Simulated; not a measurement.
Reactions of C₃H₉ClSi (`C[SiH](C)CCl`).

Isolated molecules relaxed with PBE0-D4/def2-TZVP; ΔE leaves out vibrations. CCSD(T)/CBS adds triple-zeta CCSD(T) − MP2 to the extrapolated MP2 energy (def2 sets, frozen cores). This one scheme is used for every species. For Ge outer-core shells are correlated without core-valence functions, which leaves a few kJ/mol of doubt a bond. Scalar relativity is left out up to krypton. Each species was taken in one conformer, which may not be the lowest.

Task: Order these by ΔE at CCSD(T)/CBS, lowest first. (An estimate is asked.)
A. `C[SiH](C)CCl` + `BN[SiH2]C` → `BN([SiH2]C)[SiH](C)C` + `CCl`
B. `C[SiH](C)CCl` + GeH₄ → `Cl[CH2][GeH3]` + `C[SiH2]C`
C. `C[SiH](C)CCl` + H₂ → `C[SiH](C)C` + HCl
D. `C[SiH](C)CCl` → `CCC[SiH2]Cl`
E. `C[SiH](C)CCl` + `CO[SiH2][SiH3]` → `CO[SiH](C)C` + `[SiH3][SiH2]CCl`
F. `C[SiH](C)CCl` → `CCCl` + `C[SiH]`
G. `C[SiH](C)CCl` + `CC[Si]F` → `C[SiH](F)CCl` + `CC[Si]C`
H. `C[SiH](C)CCl` + H₂ → `C[SiH2]C` + `CCl`

Result: C (-88.7 kJ/mol), D (-78.0 kJ/mol), A (-56.7 kJ/mol), H (-19.4 kJ/mol), E (-8.9 kJ/mol), B (+19.5 kJ/mol), G (+33.8 kJ/mol), F (+266.9 kJ/mol).

Largest T1 diagnostic: 0.013, for `CC[Si]F`.

Wall times of runs on species here: PBE0-D4/def2-TZVP vibrational analysis (14 runs), 0.15 s to 4.1 min each. They ran on 2 to 4 threads of Arm Neoverse V1 (where recorded). Some shared hosts; development build.
